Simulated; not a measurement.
Reaction (substitution at a C–C bond): `CCN(C)C` + `O[Si](F)(Cl)Cl` → `CO[Si](F)(Cl)Cl` + `CN(C)C`

Gas-phase electronic energies from the program, PBE0-D4/def2-TZVP geometries. CCSD(T)/CBS adds triple-zeta CCSD(T) − MP2 to the extrapolated MP2 energy (def2 sets, frozen cores). DFT in def2-TZVPP. HSE06 is defined as in plane-wave codes. One conformer a species, not always the lowest.

```csv
level,ΔE (kJ/mol),difference from CCSD(T)/CBS
r2SCAN0-D4,55.2,-1.8
HSE06-D4,54.3,-2.7
B2PLYP,50.6,-6.4
HSE06,54.0,-3.0
MP2/def2-SVP,53.0,-4.0
CCSD/def2-SVP,46.4,-10.6
HF/def2-TZVPP,41.1,-15.9
SCS-MP2/def2-TZVPP,53.8,-3.2
CCSD(T)/def2-TZVPP,55.2,-1.8
SCS-MP2/def2-QZVPP,54.9,-2.1
CCSD(T)/CBS,57.0,0
```

Largest T1 diagnostic among the species: 0.010.

At CCSD(T), def2-SVP lies −9.8 kJ/mol from the extrapolated value and def2-TZVPP −1.8 kJ/mol. From BLYP to BHLYP (50 % exact exchange), in def2-TZVPP and without D4, ΔE moves by +3.7 kJ/mol.

CCSD(T)/CBS has its own doubt, a few kJ/mol and more with outer-core shells, so smaller differences from it don't rank the levels.

Wall times of runs on species here: PBE0-D4/def2-TZVP vibrational analysis (4 runs), 1.7 to 3.3 min each. They ran on 2 to 4 threads of Intel Xeon Platinum 8488C (where recorded), plus one NVIDIA H100 GPU for one of the runs. Some shared hosts and GPUs; development build.
